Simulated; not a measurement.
Program: an electronic-structure code.

Input file:

```yaml
crystal:
  periodic: [false, false, false]
  atoms:
    - { symbol: Ta, position_ang: [-0.006443, 0.035707, 0.048998] }
    - { symbol: F, position_ang: [1.798642, 0.396291, 0.171761] }
    - { symbol: Cl, position_ang: [0.146961, -0.254434, 2.316859] }
    - { symbol: F, position_ang: [0.001515, -0.280618, -1.849863] }
    - { symbol: Cl, position_ang: [-1.237356, 1.879051, -0.150539] }
    - { symbol: Cl, position_ang: [-1.405889, -1.86887, 0.033437] }
basis:
  gaussian: { orbitals: def2-SVP }
hamiltonian:
  xc: pbe
  dispersion: d4
md:
  timestep: 1.0
  n_steps: 25
  ensemble: berendsen
  temperature: 700.0
  initial_velocities: maxwell_boltzmann
  seed: 644959
```

Launched with:

```bash
$ dft run input.yaml --threads 2 --pin off --max-ram 3072MiB --backend cpu --events-out ev --progress --plain --runs-dir out
```

Q: What does the program answer?

A: The input was rejected before any iteration.

```
Error: YAML parse error: error: line 18 column 13: unknown variant `berendsen`, expected one of nve, nve_milne, nvt_langevin, nvt_nose_hoover, npt_langevin
  --> <input>:18:13
   |
16 |   timestep: 1.0
17 |   n_steps: 25
18 |   ensemble: berendsen
   |             ^ unknown variant `berendsen`, expected one of nve, nve_milne, nvt_langevin, nvt_nose_hoover, npt_langevin
19 |   temperature: 700.0
20 |   initial_velocities: maxwell_boltzmann
```

Cost: the PBE-D4/def2-SVP dynamics run behind this (6 atoms in its input) lasted 0.03 s of wall time on 2 threads of Intel Xeon Platinum 8259CL (Skylake/Cascade Lake). The host was shared, so the time is rough. The program was a development build.
